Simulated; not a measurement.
A set of 12 reactions (group exchange), with CCSD(T)/CBS values in kJ/mol:

```csv
reaction,ΔE
`O[CH2][Al]([F])[Cl]` + CH₄ → `[CH3][Al]([F])[CH2]O` + HCl,170.1
`[CH3][Zn][SiH2]Cl` + `CCF` → `FCC[SiH2]Cl` + `[CH3][ZnH]`,25.3
`[F][Zn][CH2]S` + `C=C(F)Cl` → `[F][Zn][Cl]` + `C=C(F)CS`,-182.0
`OP[SiH3]` + SiH₄ → `[SiH3]P[SiH3]` + H₂O,-61.8
`CB(Cl)OC(C)=O` + `F/C=C(\F)Br` → `CB(F)OC(C)=O` + `F/C=C(/Cl)Br`,-85.3
`OC[SiH2]S` + `NC[TeH]` → `OC[SiH2][TeH]` + `NCS`,16.8
`FC1N=C1[TeH]` + `O[SiH2]F` → `O[SiH](F)[TeH]` + `FC1C=N1`,-67.3
`[SeH]C1C[SiH2]1` + `CBF` → `CB(F)[SeH]` + `C1C[SiH2]1`,-109.2
`OP[SiH2][SiH3]` + `[SbH3]` → `O[PH][SbH2]` + `[SiH3][SiH3]`,-20.6
`[SiH3]OC([SiH3])S` + `[NH2][AlH2]` → `[NH2][AlH][SiH3]` + `OC([SiH3])S`,93.2
`[GeH3][SeH]` + `COC#CN` → `NC#C[O][GeH3]` + `C[SeH]`,-11.3
`NC[SeH]` + `COCF` → `COC(F)[SeH]` + CH₃NH₂,8.7
```

Calculated with an electronic-structure code (gas phase, PBE0-D4/def2-TZVP geometries, no zero-point term in ΔE). CCSD(T)/CBS adds triple-zeta CCSD(T) − MP2 to the extrapolated MP2 energy (def2 sets, frozen cores). This one scheme is used for every species. Double bonds are as drawn, so ΔE can hold a change between cis and trans. DFT in def2-TZVPP. B3LYP here is the variant with VWN-RPA as its local correlation; programs differ in this. Elements past krypton have def2 core potentials. For Br, Ge, Sb, Se, Te outer-core shells are correlated without core-valence functions, which leaves a few kJ/mol of doubt a bond. Scalar relativity is left out up to krypton. Each species was taken in one conformer, which may not be the lowest.

(1) Give the mean, mean absolute and largest difference (level minus CCSD(T)/CBS, kJ/mol) for: r2SCAN-D4, B3LYP-D4, ωB97X-V, ωB97M-V, PBE, PBE0, B3LYP, HF/def2-TZVPP, CCSD/def2-TZVPP, CCSD(T)/def2-TZVPP, MP2/def2-QZVPP, SCS-MP2/def2-QZVPP, HF/CBS(def2), MP2/CBS(def2). (Estimate.)

The largest T1 diagnostic in the set is 0.016, for `[F][Zn][Cl]` (customary mark 0.02).

CCSD(T)/CBS is a level of theory with its own doubt, and the functionals carry their triple-zeta basis error, so these figures describe this set and don't rank the functionals.

## Answers

(1) The calculation gave: 
```
             level  mean  mean absolute  largest
         r2SCAN-D4   1.5            5.2     15.8
          B3LYP-D4   3.6            4.0     13.1
           ωB97X-V   2.0            3.8     11.5
           ωB97M-V   1.9            4.3     10.8
               PBE   2.1           10.1     31.9
              PBE0   0.6            6.9    -20.7
             B3LYP   4.4            6.1     21.4
     HF/def2-TZVPP   3.1           10.0    -35.9
   CCSD/def2-TZVPP   1.2            2.4      7.1
CCSD(T)/def2-TZVPP   1.2            2.9      6.3
    MP2/def2-QZVPP   0.2            4.6     11.9
SCS-MP2/def2-QZVPP   1.9            4.8     13.0
      HF/CBS(def2)   3.0           10.5    -40.6
     MP2/CBS(def2)  -0.2            4.3     11.5
```

Wall times of runs on species here (2 to 13 atoms): PBE0-D4/def2-TZVPP single point (48 runs), 0.2 to 13 s each on 2 to 4 threads, plus one NVIDIA H100 GPU for 2 of the runs; r2SCAN-D4/def2-TZVPP single point (48 runs), 0.45 to 20 s each on 2 to 4 threads, plus one NVIDIA H100 GPU for 2 of the runs; B97M-V/def2-TZVPP single point (37 runs), 0.55 to 75 s each on 2 to 4 threads; CCSD(T)/def2-QZVPP single point (7 runs), 0.95 to 77 s each on 2 threads, plus one NVIDIA H100 GPU for one of the runs; PBE0-D4/def2-TZVP relaxation (48 runs), 0.65 s to 2.2 min each on 2 to 4 threads, plus one NVIDIA H100 GPU for 2 of the runs; PBE0-D4/def2-TZVP vibrational analysis (37 runs), 0.8 s to 5.1 min each on 2 to 4 threads. They ran on various AMD EPYC, Arm Neoverse and Intel Xeon processors (where recorded). Some hosts and some GPUs were shared, so the times are rough. The program was a development build.
